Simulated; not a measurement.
`N[Si]1(O)CC1`. Charge 0, multiplicity 1.

Cartesian coordinates in Å:
```
N 1.234 -0.852 -1.153
Si 0.458 -0.103 0.167
O 1.508 0.113 1.408
C -1.285 -0.275 0.646
C -0.908 1.053 -0.154
H 1.639 -1.771 -1.069
H 0.909 -0.673 -2.088
H 2.370 0.454 1.162
H -1.947 -0.951 0.114
H -1.604 -0.114 1.672
H -1.371 1.151 -1.132
H -1.003 1.966 0.428
```

Task: List the harmonic frequencies (cm⁻¹, unscaled) at PBE0-D4/def2-TZVP. (An estimate is asked.)

Result: the program gave: 189, 205, 219, 258, 304, 365, 396, 560, 613, 702, 716, 810, 830, 844, 878, 957, 972, 1034, 1041, 1180, 1405, 1423, 1576, 3121, 3127, 3191, 3208, 3606, 3704, 3904.

Task: Is this a minimum?

Result: Yes, all 30 modes are real.

Task: Give the ideal-gas thermochemistry at 298.15 K and 1 bar (rigid rotor, harmonic oscillator; point group C1, symmetry number 1).

Result: Zero-point energy 247.2 kJ/mol; H(298) − E = 268.2 kJ/mol; entropy 333.4 J/(mol·K), of which translation 164.9, rotation 109.3, vibration 59.2; G(298) − E = 168.9 kJ/mol.

Wall times of runs on this molecule (12 atoms): PBE0-D4/def2-TZVP relaxation, 26 s; PBE0-D4/def2-TZVP vibrational analysis, 1.8 min. They ran on 4 threads (processor not recorded). The program was a development build.
